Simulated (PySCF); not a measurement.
# Bond curve of AtI

Set-up: At cc-pVDZ-PP with ECP60, I cc-pVDZ-PP with ECP28; scalar-relativistic core potentials (PySCF 2.14). Energies in eV from At + I in their ground configurations at the same level. State: ¹Σ⁺ (singlet), closed shell.

Curves on a restricted Hartree–Fock reference rise too fast on stretching and do not dissociate correctly.

```
R (Å)  RHF-CCSD(T)  RHF-MP2     PBE
2.403                 0.003  -0.586
2.515       -0.670   -0.807  -1.360
2.626       -1.133   -1.244  -1.780
2.710       -1.312   -1.401  -1.934
2.794       -1.388   -1.455  -1.990
2.878       -1.391   -1.433  -1.976
2.990       -1.317   -1.323  -1.881
3.129       -1.152   -1.106  -1.690
3.297       -0.913   -0.792  -1.412
3.520                -0.364  -1.027
```

Question: Put a parabola through the three lowest points of the RHF-CCSD(T) curve and estimate Re, k and ωe (reduced mass 79.1 u; 1 eV/Å² = 0.16022 mdyn/Å; ωe = 1302.8·√(k/μ) cm⁻¹).

Answer: Through R = 2.794, 2.878, 2.99 Å the second-order coefficient is 3.55 eV/Å², so Re ≈ 2.841 Å, k ≈ 1.14 mdyn/Å and ωe ≈ 156 cm⁻¹. A polynomial fit of higher order to the unrounded RHF-CCSD(T) energies gives Re = 2.838 Å, k = 1.39 mdyn/Å, ωe = 173 cm⁻¹; anharmonicity and rounding make the difference.

The higher-order fit for each curve: RHF-CCSD(T): Re = 2.838 Å, ωe = 173 cm⁻¹, De = 1.40 eV; RHF-MP2: Re = 2.807 Å, ωe = 187 cm⁻¹, De = 1.46 eV; PBE: Re = 2.815 Å, ωe = 177 cm⁻¹, De = 1.99 eV.

Correlated steps freeze 8 core orbitals. Correlated levels converge slowly with the basis: in double zeta they bind strong bonds too weakly, by up to about 1 eV, and carry superposition errors of some tenths. Spin–orbit coupling is left out, which matters for elements this heavy, above all for dissociation energies. Where the molecule has an RHF reference, its open-shell atoms are computed with UHF.
